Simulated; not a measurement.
Results of a calculation; reference values are marked as such.
U72+, 20 electrons, occupied as [Ar] 3d2. Level of theory: scalar-relativistic Kohn-Sham, PBE, spin-polarised, spherical densities, finite nucleus; open shells are filled with parallel spins first (spin-orbit coupling, left out, can overturn this in heavy ions); Fermi nuclear charge, rms radius 5.8571 fm (a radial shooting solver on a logarithmic mesh with Libxc functionals).

Radial electron density D(r) = 4 pi r^2 rho(r):

| r (bohr) | D(r) (e/bohr) | spin D(r) |
|---|---|---|
| 0.0008425 | 17.48 | -0.000346 |
| 0.001037 | 22.99 | -0.000452 |
| 0.001287 | 30.26 | -0.000590 |
| 0.001598 | 39.37 | -0.000759 |
| 0.001983 | 50.48 | -0.000960 |
| 0.002461 | 63.59 | -0.00119 |
| 0.00303 | 77.81 | -0.00142 |
| 0.003761 | 93.49 | -0.00165 |
| 0.004668 | 108.8 | -0.00181 |
| 0.005793 | 121.7 | -0.00181 |
| 0.00719 | 130.1 | -0.00138 |
| 0.008852 | 132.3 | 0.000103 |
| 0.01099 | 128.3 | 0.00473 |
| 0.01363 | 120.7 | 0.0183 |
| 0.01692 | 115.4 | 0.0567 |
| 0.02083 | 118.9 | 0.155 |
| 0.02586 | 134.6 | 0.409 |
| 0.03209 | 156.4 | 1.01 |
| 0.03983 | 167.9 | 2.26 |
| 0.04943 | 153.9 | 4.60 |
| 0.06086 | 119.2 | 8.11 |
| 0.07554 | 86.08 | 12.6 |
| 0.09375 | 79.40 | 16.3 |
| 0.1164 | 89.40 | 16.9 |
| 0.1444 | 83.05 | 13.2 |
| 0.1778 | 52.90 | 7.49 |
| 0.2207 | 20.28 | 2.75 |
| 0.2739 | 4.318 | 0.598 |
| 0.3399 | 0.4542 | 0.0684 |
| 0.4218 | 0.02029 | 0.00349 |

D(r) has 3 maxima, at r = 0.00857, 0.0398, 0.124 bohr, and minima at 0.0176, 0.0879 bohr, inside which lie 1.87, 10.66 electrons.

Timing: the run behind this took 0.13 s (wall time) on one thread (processor not recorded).
